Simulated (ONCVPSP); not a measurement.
An all-electron radial function and its pseudo partner (Np)

Columns: radius, all-electron u(r) and pseudo u(r) of the 6p shell (level -24.13 eV) of neptunium in the configuration [Xe] 4f14 5d10 5f4 6s2 6p6 6d1 7s2; LDA (Perdew-Wang 92), scalar-relativistic, ONCV scheme, ONCVPSP 4.0.1.

```
r (bohr)  all-electron  pseudo
   0.200        0.1740  0.0043
   0.400       -0.0648  0.0360
   0.600       -0.4730  0.1317
   0.800       -0.1655  0.3046
   1.000        0.3179  0.5222
   1.200        0.6723  0.7217
   1.400        0.8489  0.8485
   1.600        0.8885  0.8835
   1.800        0.8439  0.8425
   2.000        0.7563  0.7562
   2.200        0.6528  0.6527
   2.400        0.5492  0.5491
   2.600        0.4537  0.4537
   2.800        0.3699  0.3699
   3.000        0.2986  0.2986
   3.200        0.2392  0.2392
   3.400        0.1905  0.1905
   3.600        0.1510  0.1510
   3.800        0.1193  0.1192
   4.000        0.0939  0.0938
   4.200        0.0737  0.0737
   4.400        0.0577  0.0577
   4.600        0.0451  0.0451
   4.800        0.0352  0.0352
   5.000        0.0274  0.0274
   5.200        0.0213  0.0213
```

Question: How many radial nodes do the two functions have?

Answer: The all-electron 6p function has n − l − 1 = 4 (the table is too coarse to show those close to the nucleus); the pseudo-wave has 0, since the states of the same l below it are removed with the core.

Question: At about which radius was the pseudo-wave matched?

Answer: 2.20 bohr, where the columns begin to agree (steps of 0.20 bohr).

Question: Where does each function peak?

Answer: Outermost all-electron maximum near 1.60 bohr, pseudo maximum near 1.60 bohr (to the table’s step).

Question: Is the pseudo-wave norm-conserving?

Answer: Yes: the ONCV scheme keeps the norm inside the radius equal to the all-electron one, which fixes the energy derivative of the logarithmic derivative at the level.

Timing: the ONCVPSP run behind this took 5.1 s of wall time on one thread (processor not recorded).
